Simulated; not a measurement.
Computed with PBE0-D3(BJ)/def2-SVP // PBE-D3(BJ)/def2-SVP. Gas-phase values, no solvent. One relaxed conformer stands for a flexible species; it need not be the lowest.

Reference species: cubic cage (HSiO1.5)7(methylSiO1.5) (neutral, multiplicity 1).

```yaml
HOMO: -8.84 eV
LUMO: 0.56 eV
HOMO–LUMO gap: 9.39 eV
```

Changed species: cubic cage (HSiO1.5)7(cyclopentylSiO1.5) (Y = cyclopentyl; the reference has Y = methyl).

Task: Give the shifts of the HOMO, LUMO and HOMO–LUMO gap.

Result: the HOMO increases by 0.21 eV, to -8.63 eV; the LUMO is nearly the same; the HOMO–LUMO gap falls by 0.21 eV, to 9.18 eV.
